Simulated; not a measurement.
The numbers below are computed, except where a source is named.
All-electron atom: Ds in [Rn] 5f14 6d9 7s1 (a chosen configuration; the ground configuration is not known). Code: a radial shooting solver on a logarithmic mesh with Libxc functionals. Model: Dirac Kohn-Sham, AM05, spin-unpolarised, spherical densities, finite nucleus; open shells are shared between the two j in proportion to 2j + 1; Fermi nuclear charge, rms radius 6.05 fm (estimated from 0.836 A^(1/3) + 0.57 fm).

Normalised radial functions P(r) = r R(r) (large component), r in bohr:

| r | 5f5/2 |
|---|---|
| 0.0008552 | 0.0000 |
| 0.001371 | 0.0000 |
| 0.00218 | 0.0000 |
| 0.003496 | 0.0000 |
| 0.00556 | 0.0001 |
| 0.008913 | 0.0004 |
| 0.01429 | 0.0021 |
| 0.02273 | 0.0096 |
| 0.03644 | 0.0408 |
| 0.05795 | 0.1441 |
| 0.0929 | 0.3973 |
| 0.1478 | 0.7019 |
| 0.2369 | 0.5138 |
| 0.3798 | -0.5290 |
| 0.604 | -1.2822 |
| 0.9683 | -0.8884 |
| 1.54 | -0.2714 |
| 2.469 | -0.0338 |
| 3.927 | -0.0014 |
| 6.295 | 0.0000 |

5f5/2: eigenvalue -57.840 eV, 1 radial node at r = 0.308 bohr, <r> = 0.745 bohr, 90 % of the charge inside 1.13 bohr.

Run time: the run behind this needed 0.28 s (wall time) on one thread (processor not recorded).
